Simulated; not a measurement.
A geometry optimisation was started from the structure below. [F3Si]+, multiplicity 3.

```xyz
4

F      1.5369    -0.0122     0.0279
Si    -0.0078     0.0298     0.0051
F     -0.7326     1.3229    -0.0163
F     -0.7965    -1.3405    -0.0167
```
Charge +1, spin multiplicity 3.

Method: PBE/def2-TZVP, unrestricted.

After 17 energy evaluations the energy has fallen by 54.8 kcal/mol and the intended bonds are there. The end point (Cs): minimum.

Final geometry:
```xyz
4

F      1.3476    -0.2686    -0.1868
Si    -0.1045     0.1721     0.5641
F     -0.7754     1.3835    -0.1630
F     -0.4677    -1.2870    -0.2143
```

At this level the state lies 112.9 kcal/mol above the end found at multiplicity 1. At the end point <S²> = 2.00. Bonds are judged by distance (1.2 times the sum of covalent radii, 1.32 for bridging hydrogen, 1.5 where pieces are held stiffly; atoms across a flat four-ring of two O, N, S or halogen bridges, and doubly bridged s-block atoms, are not joined).
